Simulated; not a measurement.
`C[SiH2][GeH2][F]` → `C[SiH3]` + `[F][GeH]` at 500 K and 1 bar (germylene formation by 1,1-elimination).

Calculated with an electronic-structure code (gas phase, PBE0-D4/def2-TZVP geometries, no zero-point term in ΔE). CCSD(T)/CBS is the MP2 limit (def2-TZVPP, def2-QZVPP) plus CCSD(T) − MP2 in def2-TZVPP, frozen cores. This one scheme is used for every species. For Ge outer-core shells are correlated without core-valence functions, which leaves a few kJ/mol of doubt a bond. Scalar relativity is left out up to krypton. One conformer a species, not always the lowest.

```
           species  CCSD(T)/CBS energy (Eh)  H − E (kJ/mol)  S (J/(mol·K))
`C[SiH2][GeH2][F]`              -2507.28809           238.9          435.2
         `C[SiH3]`               -330.73916           189.7          296.8
        `[F][GeH]`              -2176.50038            39.0          274.7
```

H − E and S are ideal-gas, rigid-rotor, harmonic terms from PBE0-D4/def2-TZVP, for one conformer and one mirror image of each species. 1 Eh = 2625.50 kJ/mol, R = 8.31446 J/(mol·K).

Problem. By hand: ΔE, ΔH, ΔS and ΔG.

Solution. ΔE = (-330.73916) + (-2176.50038) − (-2507.28809) = 0.04855 Eh = 127.5 kJ/mol. Δ(H − E) = 189.7 + 39.0 − 238.9 = -10.2, so ΔH = 117.3 kJ/mol. ΔS = 296.8 + 274.7 − 435.2 = 136.3 J/(mol·K). ΔG = 117.3 − 500 × (136.3)/1000 = 49.1 kJ/mol.

Problem. By hand: the equilibrium constant, and the temperature at which ΔG would vanish if ΔH and ΔS stayed fixed.

Solution. log₁₀ K = −ΔG/(RT ln 10) = -5.1. ΔG = 0 at ΔH/ΔS = 861 K.

The number of gas molecules changes by +1, which sets the sign of ΔS. A doubt of 5 kJ/mol in ΔE shifts log₁₀ K by 0.5 here. Other conformers and mirror images would add mixing entropy, several J/(mol·K) or more a flexible species. Modes under 60 cm⁻¹, often nearly free rotors, make the harmonic entropy too high. These are equilibria of isolated gas molecules and say nothing of rates. Largest T1 diagnostic: 0.014 (customary marks: 0.02 for closed shells, 0.045 for open ones).

Wall-clock times of runs on species here (3 to 11 atoms): PBE0-D4/def2-TZVPP single point (3 runs), 0.7 to 2.8 s each on 2 to 4 threads; CCSD(T)/def2-TZVPP single point (3 runs), 3.3 s to 2.6 min each on 2 to 4 threads; PBE0-D4/def2-TZVP relaxation (3 runs), 2.9 to 41 s each on 2 to 4 threads; PBE0-D4/def2-TZVP vibrational analysis (3 runs), 13 s to 2.4 min each on 2 to 4 threads; MP2/def2-QZVPP single point, 20 s on 4 threads; CCSD(T)/def2-QZVPP single point, 29 s on 2 threads. The processor was Arm Neoverse V2 (where recorded). Some hosts were shared, so the times are rough. The program was a development build.
